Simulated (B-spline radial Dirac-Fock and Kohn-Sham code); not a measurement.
## The K (1s) hole of curium ions: width and yield against charge

These are calculated numbers from a radial finite-basis atomic code; the model is independent-particle rates on relativistic LDA orbitals of the hole state (multipoles up to L = 3, Coulomb Auger matrix elements, transition energies from Dirac-Fock). Tabulated ground configurations, configuration averages; single configurations, so decays that open only by mixing (as 1s 2s² with 1s 2p² in Be-like ions) are missing and such tiny yields are far too low.

```
 ion               configuration  radiative (eV)  non-radiative (eV)  yield
  Cm            [Rn] 5f7 6d1 7s2             108                2.22  0.980
 Cm⁺                [Rn] 5f7 7s2             108                2.22  0.980
Cm²⁺                    [Rn] 5f8             108                2.22  0.980
Cm³⁺                    [Rn] 5f7             108                2.22  0.980
Cm⁴⁺                    [Rn] 5f6             108                2.22  0.980
Cm⁵⁺                    [Rn] 5f5             108                2.22  0.980
Cm⁶⁺                    [Rn] 5f4             108                2.22  0.980
Cm⁷⁺  [Xe] 4f14 5d10 5f5 6s2 6p4             108                2.22  0.980
```
